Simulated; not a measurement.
A geometry optimisation was started from the structure below. AsH5, start shape: square pyramidal.

```xyz
6

As     0.0000     0.0000    -0.0414
H      0.0000     0.0000     1.4326
H      1.4417     0.0000    -0.3478
H      0.0000     1.4417    -0.3478
H     -1.4417     0.0000    -0.3478
H      0.0000    -1.4417    -0.3478
```
Charge 0, spin multiplicity 1.

Problem. Describe the outcome of relaxing it with frozen-core MP2/def2-TZVP, restricted.

Solution. After 5 energy evaluations the energy has fallen by 7.16 kcal/mol and the intended bonds are there, in a shape that is square pyramidal. The end point (C4v): first-order saddle, 378i cm⁻¹. The lowest imaginary mode moves mainly H4, H3, H6, H5. The symmetry of the start probably held the run here.
Displaced along the imaginary mode, the structure relaxes by a further 2.29 kcal/mol and now the bonds are those of the previous point, in a shape that is trigonal bipyramidal (now against before: As–H 1.51/1.59 against 1.49/1.56 Å; sorted bond angles differing by up to 39°). The end point (D3h): minimum.

Final geometry:
```xyz
6

As     0.0000     0.0000     0.0001
H      0.0000     0.0000     1.5146
H      1.3117     0.0000    -0.7572
H      0.0000     1.5887    -0.0001
H     -1.3117     0.0000    -0.7572
H      0.0000    -1.5887    -0.0001
```

Bonds are judged by distance (1.2 times the sum of covalent radii, 1.32 for bridging hydrogen, 1.5 where pieces are held stiffly; atoms across a flat four-ring of two O, N, S or halogen bridges, and doubly bridged s-block atoms, are not joined).
